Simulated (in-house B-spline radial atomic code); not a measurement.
A run on P⁻ that did not converge. Method: non-relativistic Hartree-Fock, spin-polarised, averaged over the determinants with the given up and down occupations, point nucleus; computed with an all-electron radial atomic-structure program (B-spline basis).

Command:
```bash
python run_scf.py task.json out
```
Settings:
```
Z                15
configuration    [Ne] 3s2 3p4
hamiltonian      nr
method           hf
spin_polarised   True
```

First and last ten iterations of the last attempt (damped for 15 steps, keeping 80 % of the old Fock matrix, then DIIS):
```
 iter        energy (Eh)    residual
    1        -339.519673    2.54e-01
    2        -340.454542    6.08e-02
    3        -340.565367    4.33e-02
    4        -340.626025    3.09e-02
    5        -340.659409    2.21e-02
    6        -340.677803    1.58e-02
    7        -340.687936    1.13e-02
    8        -340.693534    8.15e-03
    9        -340.696656    5.91e-03
   10        -340.698435    4.31e-03
  111        -340.705539    9.14e-03
  112        -340.703362    1.37e-03
  113        -340.703365    1.38e-03
  114        -340.703257    9.16e-04
  115        -340.703335    1.10e-03
  116        -340.703258    8.31e-04
  117        -340.703550    2.09e-03
  118        -340.703047    7.58e-04
  119        -340.703129    7.20e-04
  120        -340.703199    8.22e-04
 not converged after 120 iterations
```

The smallest residual met was 6.9e-04; the threshold is about 1e-07. No energy from this run should be used.

Time and hardware: the run behind this lasted 1.6 s of wall time on one thread (processor not recorded).
